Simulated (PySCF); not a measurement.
Al(Me)2(SMe), C3H9AlS, SMILES [CH3][Al]([CH3])[S]C, singlet (B3LYP/def2-SVP optimised geometry):

```
14

Al    -0.101    -0.792     0.000
C     -1.196    -2.418     0.003
H     -2.278    -2.211    -0.025
H     -0.994    -3.025     0.904
H     -0.954    -3.057    -0.865
C      1.865    -0.792     0.000
H      2.278    -0.272    -0.883
H      2.269    -1.819    -0.005
H      2.277    -0.281     0.888
S     -1.216     1.104     0.000
C      0.064     2.433     0.001
H      1.085     2.030     0.001
H     -0.074     3.057     0.895
H     -0.073     3.057    -0.893
```

Method: B3LYP/def2-TZVP run with PySCF.

### Question
What are the frontier orbital energies and the dipole moment?

### Answer
HOMO-2 -7.66 eV, HOMO-1 -7.36 eV, HOMO -6.63 eV, LUMO -0.57 eV, LUMO+1 -0.15 eV; dipole moment 1.63 D.

On the same geometry PBE/def2-TZVP in PySCF 2.14.0 gives HOMO-2 -6.61 eV, HOMO-1 -6.38 eV, HOMO -5.70 eV, LUMO -1.13 eV, LUMO+1 -0.62 eV; dipole moment 1.60 D.

Meta-Löwdin charges at B3LYP/def2-TZVP: Al1 0.77, C2 -0.64, H3 0.12, H4 0.12, H5 0.12, C6 -0.64, H7 0.12, H8 0.12, H9 0.12, S10 -0.23, C11 -0.37, H12 0.12, H13 0.13, H14 0.13.
